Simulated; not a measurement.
Starting geometry of a relaxation: Neopentasilane (intended: SMILES [SiH3][Si]([SiH3])([SiH3])[SiH3]), torsions set: Si1-Si2-Si3-H9 = 120 deg, Si1-Si2-Si4-H12 = -60 deg.

```xyz
17

Si    -0.3864    -0.8805    -2.1350
Si    -0.0030    -0.0007     0.0028
Si    -0.0268     2.3409    -0.0883
Si    -1.6772    -0.7265     1.4674
Si     2.0903    -0.7366     0.7574
H     -1.6770    -0.4674    -2.6905
H     -0.3823    -2.3448    -2.1469
H      0.6265    -0.4557    -3.1038
H     -1.0672     2.9199     0.7651
H     -0.2754     2.8423    -1.4411
H      1.2393     2.9347     0.3458
H     -3.0127    -0.3033     1.0396
H     -1.7287    -2.1841     1.5917
H     -1.4945    -0.2039     2.8236
H      2.1771    -2.1962     0.8406
H      3.1809    -0.3081    -0.1209
H      2.4174    -0.2302     2.0925
```
Charge 0, spin multiplicity 1.

The numbers are results of PBE0/def2-TZVP, restricted, not measurements.

After 4 energy evaluations the energy has fallen by 2.75 kcal/mol and the intended bonds are there. The end point (C3v, with the SiH3 group on Si3 eclipsed): first-order saddle, 81i cm⁻¹. The set torsions now read 120, -60°. The lowest imaginary mode moves mainly H10, H9, H11. The symmetry of the start probably held the run here.
Displaced along the imaginary mode, the structure relaxes by a further 0.72 kcal/mol and now the bonds are those of the previous point (now against before: another conformation, H–Si–Si–Si torsions 60° against 0/60°). The end point (Td): minimum. The set torsions now read -180, -60°.

Final geometry:
Bond lengths (Å): Si1–Si2 2.341, Si1–H6 1.488, Si1–H7 1.488, Si1–H8 1.488, Si2–Si3 2.341, Si2–Si4 2.341, Si2–Si5 2.341, Si3–H9 1.488, Si3–H10 1.488, Si3–H11 1.488, Si4–H12 1.488, Si4–H13 1.488, Si4–H14 1.488, Si5–H15 1.488, Si5–H16 1.488, Si5–H17 1.488; angles (°): Si2–Si1–H6 110.3, Si2–Si1–H7 110.3, Si2–Si1–H8 110.3, H6–Si1–H7 108.6, H6–Si1–H8 108.6, H7–Si1–H8 108.6, Si1–Si2–Si3 109.4, Si1–Si2–Si4 109.5, Si1–Si2–Si5 109.5, Si3–Si2–Si4 109.4, Si3–Si2–Si5 109.4, Si4–Si2–Si5 109.5, Si2–Si3–H9 110.3, Si2–Si3–H10 110.3, Si2–Si3–H11 110.3, H9–Si3–H10 108.6, H9–Si3–H11 108.6, H10–Si3–H11 108.6, Si2–Si4–H12 110.3, Si2–Si4–H13 110.4, Si2–Si4–H14 110.3, H12–Si4–H13 108.6, H12–Si4–H14 108.6, H13–Si4–H14 108.6, Si2–Si5–H15 110.4, Si2–Si5–H16 110.3, Si2–Si5–H17 110.3, H15–Si5–H16 108.6, H15–Si5–H17 108.6, H16–Si5–H17 108.6.

Bonds are judged by distance (1.2 times the sum of covalent radii, 1.32 for bridging hydrogen, 1.5 where pieces are held stiffly; atoms across a flat four-ring of two O, N, S or halogen bridges, and doubly bridged s-block atoms, are not joined).
